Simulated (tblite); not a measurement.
C3H6AlClS2.
Atom-mapped SMILES: `[CH3:1][C@@H:2]1[CH2:3][S:4][Al:5]([Cl:6])[S:7]1` (hydrogens: H8, H9, H10 on C1; H11 on C2; H12, H13 on C3)

Computed with GFN2-xTB (tblite), gas phase: L-BFGS steps from a force-field or distance-geometry start until the largest atomic force falls under 0.01 eV/Å.

At the end of the run (lengths in Å): Al5–Cl6 2.013, S4–Al5 2.209, Al5–S7 2.204, C1–H10 1.087, C3–H12 1.091, C3–H13 1.090, C1–H9 1.087, S4–Al5–S7 102.9°, C2–S7–Al5 93.0°, S4–Al5–Cl6 128.1°, Cl6–Al5–S7 129.0°, C1–C2–C3–S4 179°, C2–C3–S4–Al5 41°, C3–S4–Al5–Cl6 169°, H11–C2–S7–Al5 -80°, H11–C2–C3–S4 58°.

Question: These geometries were met on the way; a selection of coordinates is given. Order them by energy above the end point, lowest first.
A. Al5–Cl6 2.043, S4–Al5 2.283, Al5–S7 2.273, C1–H10 1.071, C3–H12 1.069, C3–H13 1.076, C1–H9 1.065, S4–Al5–S7 95.3°, C2–S7–Al5 91.6°, S4–Al5–Cl6 122.5°, Cl6–Al5–S7 122.9°, C1–C2–C3–S4 166°, C2–C3–S4–Al5 42°, C3–S4–Al5–Cl6 -139°, H11–C2–S7–Al5 -57°, H11–C2–C3–S4 41°
B. Al5–Cl6 2.019, S4–Al5 2.227, Al5–S7 2.213, C1–H10 1.085, C3–H12 1.092, C3–H13 1.088, C1–H9 1.086, S4–Al5–S7 101.8°, C2–S7–Al5 85.0°, S4–Al5–Cl6 129.2°, Cl6–Al5–S7 129.0°, C1–C2–C3–S4 170°, C2–C3–S4–Al5 27°, C3–S4–Al5–Cl6 -170°, H11–C2–S7–Al5 -57°, H11–C2–C3–S4 50°
C. Al5–Cl6 2.019, S4–Al5 2.194, Al5–S7 2.183, C1–H10 1.085, C3–H12 1.092, C3–H13 1.087, C1–H9 1.092, S4–Al5–S7 104.3°, C2–S7–Al5 83.0°, S4–Al5–Cl6 127.6°, Cl6–Al5–S7 126.6°, C1–C2–C3–S4 167°, C2–C3–S4–Al5 30°, C3–S4–Al5–Cl6 -157°, H11–C2–S7–Al5 -56°, H11–C2–C3–S4 48°
D. Al5–Cl6 2.223, S4–Al5 2.309, Al5–S7 2.296, C1–H10 1.130, C3–H12 1.126, C3–H13 1.124, C1–H9 1.118, S4–Al5–S7 92.9°, C2–S7–Al5 94.1°, S4–Al5–Cl6 118.5°, Cl6–Al5–S7 119.4°, C1–C2–C3–S4 165°, C2–C3–S4–Al5 47°, C3–S4–Al5–Cl6 -135°, H11–C2–S7–Al5 -59°, H11–C2–C3–S4 37°
E. Al5–Cl6 1.980, S4–Al5 2.226, Al5–S7 2.210, C1–H10 1.083, C3–H12 1.099, C3–H13 1.092, C1–H9 1.088, S4–Al5–S7 99.6°, C2–S7–Al5 88.6°, S4–Al5–Cl6 125.7°, Cl6–Al5–S7 125.6°, C1–C2–C3–S4 166°, C2–C3–S4–Al5 36°, C3–S4–Al5–Cl6 -146°, H11–C2–S7–Al5 -56°, H11–C2–C3–S4 45°

Answer: B (0.123 eV), C (0.203 eV), E (0.329 eV), A (0.573 eV), D (1.104 eV).

```tsv
step	E above end (eV)	rms distance from the end, all atoms (Å)	largest force (eV/Å)	rms shift of all bonds from the end (Å)
18	0.123	0.345	0.270	0.008
7	0.203	0.424	0.571	0.009
4	0.329	0.442	1.115	0.014
2	0.573	0.461	1.503	0.033
0	1.104	0.484	2.312	0.074
```

Rows stand in the order of the answer.

Time and hardware: the GFN2-xTB geometry optimisation behind this (13 atoms in its input) took 0.68 s (wall time) on one thread of Arm Neoverse V1, with a peak memory of 0.18 GiB. The host was shared, so the time is rough.
